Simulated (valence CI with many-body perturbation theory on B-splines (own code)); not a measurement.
## Level structure of Th LXIX

Computed by configuration interaction combined with many-body perturbation theory (CI+MBPT): four valence electrons over a frozen Dirac-Fock core [Ar], a basis of 9 s, 9 p, 10 d, 8 f, 5 g, 3 h, 1 i functions for each j, with the one-electron correlation potential Σ1 (screened to all orders), the two-electron term Σ2, the three-electron term Σ3, Breit, model QED; selected single and double excitations, second order for the rest (own B-spline code, finite nucleus).

The last digits are not significant, and no measured levels were compared; by estimate large intervals hold to a few tenths of a per cent, small ones and those within an open d or f shell to about a per cent. The list stops below the first excitations out of the core. Only levels of the ground parity were solved; by the run's estimate the other parity begins above the list, which can be wrong where configurations are misplaced.

Levels 1 to 5 of 5, with energies above the lowest level, (3d3/2^4) J=0. "Leading %" is the weight of the configuration and term that name the level; weights of strongly mixed levels are sums over their largest components and can fall short. In the jj column 3d3/2^4 stands for four electrons in 3d with j = 3/2.

| No. | Configuration | Term | J | E (eV) | Leading % | g | Leading jj | Second component |
| --- | --- | --- | --- | --- | --- | --- | --- | --- |
| 1 | 3d⁴ | ³P | 0 | 0.00 | 62 |  | 3d3/2^4 (100 %) | 22 % 3d⁴ ⁵D |
| 2 | 3d⁴ | ⁵D | 1 | 172.05 | 53 | 1.484 | 3d3/2^3 3d5/2 (100 %) | 47 % 3d⁴ ³P |
| 3 | 3d⁴ | ³F | 4 | 185.97 | 27 | 1.041 | 3d3/2^3 3d5/2 (100 %) | 27 % 3d⁴ ¹G |
| 4 | 3d⁴ | ⁵D | 2 | 192.46 | 23 | 1.159 | 3d3/2^3 3d5/2 (99 %) | 21 % 3d⁴ ¹D |
| 5 | 3d⁴ | ³F | 3 | 196.23 | 32 | 1.080 | 3d3/2^3 3d5/2 (99 %) | 20 % 3d⁴ ³G |

The ionisation energy to 3d³ ²D3/2 of the next ion comes out as 8180 eV (NIST: 8180 ± 50 eV (theoretical)). All 5 levels together are meant to be complete up to 314.61 eV.

Run time: the calculation behind this took 59 s of wall time on one thread of Arm Neoverse V1. The host was shared with other jobs.
